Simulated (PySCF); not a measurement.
# Steps of a relaxation of Pb(CN)2

Pb(CN)2 (singlet; a saddle point, relaxed within its symmetry). PySCF 2.14.0, RKS r2SCAN, Pb def2-SVP with ECP60, C def2-SVP, N def2-SVP; non-relativistic Hamiltonian with scalar-relativistic core potentials where named; density fitting; no spin-orbit coupling. Origin of the start: template. Columns: position (Å) and force (eV/Å). Energies are counted from the last step; some of the 5 steps are shown. Forces carry noise of the integration grid, about 0.01 to 0.03 eV/Å.

Run from Python with OMP_NUM_THREADS=2. Where DIIS fails, smearing, a level shift and second-order steps follow.
It took 8.3 s on 2 threads of Arm Neoverse V2, with other jobs on the host, from the converged density of the start.

```xyz
5
step 0  E = 0.124 eV
Pb    0.0000    0.0000    0.0000     0.00    0.00    0.00
C     0.0000    0.0000    2.4225     0.00    0.00    0.34
N     0.0000    0.0000    3.5925     0.00    0.00    0.78
C     0.0000    0.0000   -2.4225     0.00    0.00   -0.34
N     0.0000    0.0000   -3.5925     0.00    0.00   -0.78
```

```xyz
5
step 1  E = 0.014 eV
Pb    0.0000    0.0000    0.0000     0.00    0.00    0.00
C     0.0000    0.0000    2.4975     0.00    0.00    0.75
N     0.0000    0.0000    3.6777     0.00    0.00   -0.42
C     0.0000    0.0000   -2.4975     0.00    0.00   -0.75
N     0.0000    0.0000   -3.6777     0.00    0.00    0.42
```

```xyz
5
step 3  E = 0.000 eV
Pb    0.0000    0.0000    0.0000     0.00    0.00    0.00
C     0.0000    0.0000    2.5360     0.00    0.00    0.03
N     0.0000    0.0000    3.7124     0.00    0.00   -0.04
C     0.0000    0.0000   -2.5360     0.00    0.00   -0.03
N     0.0000    0.0000   -3.7124     0.00    0.00    0.04
```

Where does the relaxation end?

It converges at step 4 in D∞h:
```xyz
5
step 4  E = 0
Pb    0.0000    0.0000    0.0000
C     0.0000    0.0000    2.5351
N     0.0000    0.0000    3.7113
C     0.0000    0.0000   -2.5351
N     0.0000    0.0000   -3.7113
```

How did the contacts change?


```json
{"contact": "Pb1–C2 (CN)", "start (Å)": "2.422", "end (Å)": "2.535"}
{"contact": "Pb1–C4 (CN)", "start (Å)": "2.422", "end (Å)": "2.535"}
```
